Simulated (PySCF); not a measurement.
All values below come from B3LYP-D3(BJ)/def2-TZVP // TPSS-D3(BJ)/def2-SVP run with PySCF 2.14.0. All species are isolated molecules in the gas phase. One relaxed conformer stands for a flexible species; it need not be the lowest. B3LYP has the VWN-RPA correlation part, as in Gaussian. 

Reference species: [Nb(=O)(F)3] (neutral, multiplicity 1).

| Property | Value |
|---|---|
| LUMO | -2.81 eV |
| coordination number | 4 |
| charge on the central atom (Mulliken) | 1.88 e |
| mean distance from the central atom to its bonded neighbours | 1.829 Å |

After one change: the LUMO rises by 2.08 eV; the coordination number hardly moves; the charge on the central atom (Mulliken) decreases by 0.11 e; the mean distance from the central atom to its bonded neighbours rises by 0.031 Å.

Question: Which change was made? The new species is one of these.
A) [Nb(=O)(OH)3]
B) [Nb(=O)(OCH3)3]
C) [Nb(=O)(H)3]
D) [Nb(=O)(SH)3]

Answer: B, [Nb(=O)(OCH3)3]
